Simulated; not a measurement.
Reactions of `CC(C)(C)[SiH3]`.

Computed with an electronic-structure code on PBE0-D4/def2-TZVP structures; ΔE is electronic, products minus reactants. CCSD(T)/CBS adds triple-zeta CCSD(T) − MP2 to the extrapolated MP2 energy (def2 sets, frozen cores). This one scheme is used for every species, atoms too. For atomizations the MP2-based limit and the directly extrapolated one differ by several kJ/mol either way, and by 10 to 25 for some Ge, Se and Sn compounds, so smaller differences from it don't rank the levels. Functionals use def2-TZVPP. Open shells (•) are unrestricted, without spin–orbit coupling. Spin–orbit coupling would lower the free atoms: a little for C, Si. Elements past krypton have def2 core potentials. Bonds to Ge, In are less sure, by a few kJ/mol each and by 10 to 20 or more in all where they break to atoms, as the def2 sets lack core-valence functions. Scalar relativity is left out up to krypton. Each species was taken in one conformer, which may not be the lowest.

| reaction | B2PLYP (kJ/mol) | MP2/CBS(def2) (kJ/mol) | PBE0-D4 (kJ/mol) | HF/CBS(def2) (kJ/mol) |
| --- | --- | --- | --- | --- |
| `CC(C)(C)[SiH3]` + H₂ → `CC(C)[SiH3]` + CH₄ | -75 | -57 | -67 | -93 |
| `CC(C)(C)[SiH3]` + `N=C(N)O` → `N=C(N)O[SiH3]` + `CC(C)C` | -103 | -94 | -87 | -123 |
| `CC(C)(C)[SiH3]` + `FC1NCO1` → `FC1OCN1[SiH3]` + `CC(C)C` | -70 | -63 | -59 | -86 |
| `CC(C)(C)[SiH3]` → `CC(C)[SiH3]` + `[CH2]` (triplet) | 425 | 456 | 435 | 281 |
| `CC(C)(C)[SiH3]` + `[CH3][In]([NH2])[OH]` → `[CH3][In]([NH2])[O][SiH3]` + `CC(C)C` | -134 | -125 | -119 | -163 |
| `CC(C)(C)[SiH3]` → `CC(C)C` + `[SiH2]` | 210 | 244 | 232 | 187 |
| `CC(C)(C)[SiH3]` + `[NH2][GeH2][CH2]O` → `O[CH2][GeH2][SiH3]` + tert-butylamine | 36 | 46 | 31 | 26 |
| `CC(C)(C)[SiH3]` + `OC(F)[SiH3]` → `FC([SiH3])O[SiH3]` + `CC(C)C` | -105 | -95 | -89 | -128 |
| `CC(C)(C)[SiH3]` → 4 C• + 12 H• + Si• | 6248 | 6341 | 6328 | 4833 |
| `CC(C)(C)[SiH3]` + `NC(O)(F)F` → `OC(F)(F)[SiH3]` + tert-butylamine | 45 | 50 | 54 | 51 |

(1) Give the CCSD(T)/CBS values in the same order. (Best estimate.)

Largest T1 diagnostic: 0.015, for `[CH3][In]([NH2])[OH]`.

Results:

(1) The calculation gave: -63, -95, -63, 440, -127, 221, 36, -96, 6319, 46 kJ/mol.

Wall times of runs on species here (2 to 17 atoms): PBE0-D4/def2-TZVPP single point (20 runs), 0.05 to 6.5 s each on 2 to 4 threads, plus one NVIDIA H100 GPU for one of the runs; PBE0-D4/def2-TZVP relaxation (20 runs), 0.15 to 50 s each on 2 to 4 threads, plus one NVIDIA H100 GPU for one of the runs; PBE0-D4/def2-TZVP vibrational analysis (14 runs), 0.15 s to 5.1 min each on 2 to 4 threads, plus one NVIDIA H100 GPU for one of the runs; CCSD(T)/def2-TZVPP single point (20 runs), 0.1 s to 10 min each on 2 to 4 threads, plus one NVIDIA H100 GPU for one of the runs. They ran on various AMD EPYC, Arm Neoverse and Intel Xeon processors (where recorded). Some hosts and some GPUs were shared, and the program was a development build.
